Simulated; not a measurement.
A set of 12 reactions (hydrogenolysis), with CCSD(T)/CBS values in kJ/mol:

| reaction | ΔE |
| --- | --- |
| `NB1CS1` + H₂ → `B1CS1` + NH₃ | 82.8 |
| `CO[SiH](C)F` + H₂ → `C[SiH2]F` + CH₃OH | 100.5 |
| `C=COCOC` + H₂ → `C=COC` + CH₃OH | -62.3 |
| `C[CH](C)[Ge][F]` + H₂ → `[F][GeH]` + `CCC` | -18.1 |
| `C[C@@]12CCC[C@@H]1C2` + H₂ → `C1C[C@@H]2C[C@@H]2C1` + CH₄ | -54.9 |
| `[CH3][AlH][SH]` + H₂ → `[AlH2][SH]` + CH₄ | -20.4 |
| `CN[Si](Cl)(Cl)Cl` + H₂ → `Cl[SiH](Cl)Cl` + CH₃NH₂ | 55.5 |
| `FCOC(F)C(F)F` + H₂ → `COC(F)C(F)F` + H–F | -73.9 |
| `[CH3][Al]([CH3])[C]#N` + H₂ → `[CH3][AlH][CH3]` + `C#N` | 68.3 |
| `[F][Ge][Cl]` + H₂ → `[F][GeH]` + HCl | 133.8 |
| `F[SiH2][GeH2][SiH3]` + H₂ → `[SiH3][GeH3]` + `F[SiH3]` | -4.1 |
| `CO[SiH](O)F` + H₂ → `O[SiH2]F` + CH₃OH | 104.0 |

Isolated molecules relaxed with PBE0-D4/def2-TZVP; ΔE leaves out vibrations. CBS: MP2 limit from def2 TZ/QZ plus the TZ coupled-cluster correction, frozen cores. Small cases extrapolate CCSD(T) itself. Functionals use def2-TZVPP. B3LYP here is the variant with VWN-RPA as its local correlation; programs differ in this. For Ge outer-core shells are correlated without core-valence functions, which leaves a few kJ/mol of doubt a bond. Scalar relativity is left out up to krypton. One conformer a species, not always the lowest.

Question: Give the mean, mean absolute and largest difference (level minus CCSD(T)/CBS, kJ/mol) for: PBE-D4, r2SCAN-D4, PBE0-D4, B3LYP-D4, ωB97X-V, B2PLYP, PBE, HF/def2-TZVPP, MP2/def2-TZVPP, CCSD(T)/def2-TZVPP, HF/def2-QZVPP, SCS-MP2/def2-QZVPP, HF/CBS(def2), MP2/CBS(def2). (An estimate is asked.)

Answer: the program gave:
| level | mean | mean absolute | largest |
| --- | --- | --- | --- |
| PBE-D4 | 2.2 | 5.7 | 12.4 |
| r2SCAN-D4 | 4.6 | 5.6 | 15.4 |
| PBE0-D4 | -1.0 | 4.3 | -8.0 |
| B3LYP-D4 | 1.0 | 4.0 | 10.9 |
| ωB97X-V | -1.0 | 4.7 | 13.8 |
| B2PLYP | -3.7 | 5.6 | -14.0 |
| PBE | -3.5 | 7.9 | -14.2 |
| HF/def2-TZVPP | -18.0 | 19.2 | -45.0 |
| MP2/def2-TZVPP | 3.6 | 4.0 | 7.3 |
| CCSD(T)/def2-TZVPP | -1.6 | 3.0 | -7.7 |
| HF/def2-QZVPP | -18.2 | 19.2 | -46.2 |
| SCS-MP2/def2-QZVPP | -0.8 | 1.8 | -7.7 |
| HF/CBS(def2) | -18.2 | 19.2 | -46.4 |
| MP2/CBS(def2) | 5.2 | 6.2 | 11.8 |

The largest T1 diagnostic in the set is 0.016, for `B1CS1` (customary mark 0.02).

CCSD(T)/CBS is a level of theory with its own doubt, and the functionals carry their triple-zeta basis error, so these figures describe this set and don't rank the functionals.

Wall-clock times of runs on species here (2 to 19 atoms): PBE-D4/def2-TZVPP single point (33 runs), 0.1 to 9.5 s each on 2 to 8 threads, plus one NVIDIA H100 GPU for 4 of the runs; r2SCAN-D4/def2-TZVPP single point (33 runs), 0.2 to 7.5 s each on 2 to 8 threads, plus one NVIDIA H100 GPU for 4 of the runs; CCSD(T)/def2-TZVPP single point (33 runs), 0.1 s to 5.7 min each on 2 to 8 threads, plus one NVIDIA H100 GPU for 5 of the runs; PBE0-D4/def2-TZVP vibrational analysis (29 runs), 0.15 s to 3.3 min each on 2 to 8 threads, plus one NVIDIA H100 GPU for one of the runs. They ran on various AMD EPYC, Arm Neoverse and Intel Xeon processors (where recorded). Some hosts and some GPUs were shared with other jobs. The program was a development build.
